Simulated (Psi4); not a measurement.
The Psi4 input:
```
memory 2 GB

molecule {
0 3
B    -0.78805315    0.15292982   -0.22510804
N     0.62170720   -0.04098803    0.05505530
H    -1.38855047   -0.89304437   -0.30414008
H    -1.37559735    0.65664534    0.70331406
H     1.37443024    0.32028859   -0.51034690
H     0.97803298   -0.56162246    0.85132607
}

set {
  basis def2-sv(p)
  reference uhf
  puream true
}

energy('ccsd(t)')
print_variables()
```

**Question.** What does this run give for the nuclear repulsion energy, number of basis functions?

**Answer.** 
The nuclear repulsion energy comes out as 31.5866 Eh and the number of basis functions is 36.

Both values are fixed by the geometry and the basis set, and don't depend on the state on which the SCF converges.
